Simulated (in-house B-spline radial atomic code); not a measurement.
Atomic self-consistent-field run: Lr²⁺ (with a hole in an inner shell). Computed with an all-electron radial atomic-structure program (B-spline basis): Dirac-Kohn-Sham relativistic LDA, spherical fractional occupations, Fermi nucleus of rms radius 5.94651 fm.

In the input, a minus or plus after the letter marks the j = l - 1/2 or j = l + 1/2 subshell.

Command:
```bash
python run_scf.py task.json out
```
Settings (nuclear radius in fm, mass in u):
```
Z                103
configuration    1s2 2s2 2p6 3s2 3p6 3d10 4s2 4p6 4d-4 4d+5 4f14 5s2 5p6 5d10 5f14 6s2 6p6 7s2
hamiltonian      dirac
method           lda_x_rel,vwn
spin_polarised   False
nucleus          fermi
rms_radius       5.94651
atomic_mass      266.11987
speed_of_light   137.035999084
```

Output (hartree, bohr):
```
 radial grid: 80 intervals, B-splines of order 8, outer radius 60 bohr

 iter        energy (Eh)    residual
    1      -37557.528026    3.62e+00
    2      -37562.692203    3.23e-01
    3      -37563.047660    1.25e-01
    4      -37563.078500    5.07e-02
    5      -37563.080741    8.40e-03
    6      -37563.080368    7.79e-03
    7      -37563.082142    9.18e-04
    8      -37563.082147    8.74e-05
    9      -37563.082148    4.85e-06
   10      -37563.082148    3.52e-08

 total energy                    -37563.08215
 kinetic                           49165.9767
 electron-nucleus                 -99909.3086
 Hartree                           13648.0882
 exchange-correlation               -467.8384

 first-order corrections (not in the total)
   Gaunt                            63.3371
   retardation                      -6.5734
   frequency dependence             -1.6923
   self-energy                      55.9786
   Uehling                         -16.8740
   Wichmann-Kroll                    1.0076
   recoil                            0.0411

 orbital      occ     eigenvalue          <r>       <r^2>       <1/r>     <1/r^2>       r_max    small
 1s1/2      2.000     -5586.3741    0.0115012 0.000189213     151.534     69474.9    0.006545  1.65e-01
 2s1/2      2.000     -1093.8688    0.0473049  0.00272864     39.4403     12379.8     0.04069  4.00e-02
 2p1/2      2.000     -1061.0920    0.0375702  0.00182176     39.5327     4166.52     0.02792  4.03e-02
 2p3/2      4.000      -814.5812    0.0493414  0.00297129     25.9195      927.27     0.03834  3.23e-02
 3s1/2      2.000      -287.3533     0.123893   0.0177471     14.1387     2997.82      0.1157  1.40e-02
 3p1/2      2.000      -271.9438     0.115404   0.0156992     14.0803     1060.73      0.1061  1.40e-02
 3p3/2      4.000      -213.3583     0.136403   0.0216693      10.446       239.5      0.1265  1.16e-02
 3d3/2      4.000      -189.2952     0.116702     0.01599     10.3602     136.115     0.09621  1.15e-02
 3d5/2      6.000      -178.2212     0.122681   0.0175427     9.72137     116.296      0.1014  1.10e-02
 4s1/2      2.000       -79.0211     0.266189    0.080196     6.07976     858.212      0.2558  5.31e-03
 4p1/2      2.000       -71.7373     0.262451   0.0786251     5.98044     302.092      0.2505  5.22e-03
 4p3/2      4.000       -55.5175      0.30176    0.103456      4.7342     69.5164      0.2886  4.31e-03
 4d3/2      4.000       -44.0774      0.29406   0.0995787     4.57131     38.3137      0.2745  4.10e-03
 4d5/2      5.000       -41.2210     0.305089     0.10695     4.34515      32.841      0.2848  3.89e-03
 4f5/2      6.000       -26.0682     0.285635   0.0944919     4.12131     20.4147      0.2356  3.55e-03
 4f7/2      8.000       -25.2535     0.290832   0.0978055     4.03653     19.4846        0.24  3.47e-03
 5s1/2      2.000       -19.2778     0.533739    0.318937     2.80137     248.292      0.5144  1.93e-03
 5p1/2      2.000       -16.1740     0.546869    0.336348     2.69385     84.4595      0.5224  1.82e-03
 5p3/2      4.000       -11.7662     0.628512    0.443826     2.20359      19.532      0.5968  1.45e-03
 5d3/2      4.000        -7.2175     0.678523    0.523051      1.9927      9.7577      0.6253  1.23e-03
 5d5/2      6.000        -6.5612     0.705804    0.565908     1.89761     8.31094      0.6481  1.15e-03
 5f5/2      6.000        -1.4293     0.923074     1.02014     1.43253      3.5252      0.7378  6.96e-04
 5f7/2      8.000        -1.3207     0.950499     1.08495     1.39074     3.29889      0.7531  6.62e-04
 6s1/2      2.000        -3.4272      1.16026     1.50342     1.17258     51.4197       1.065  4.79e-04
 6p1/2      2.000        -2.4582       1.2739     1.82283     1.05381     15.1977       1.142  3.94e-04
 6p3/2      4.000        -1.7369       1.5291     2.62857    0.845646     3.24377       1.352  2.71e-04
 7s1/2      2.000        -0.7481      2.85324     9.05913    0.443732     7.30592       2.572  7.93e-05
```

Time taken, with all properties: 1.6 s on 1 thread of Arm Neoverse V1 (shared host).

For the Dirac Hamiltonian the kinetic term is c α·p + (β - 1)c².
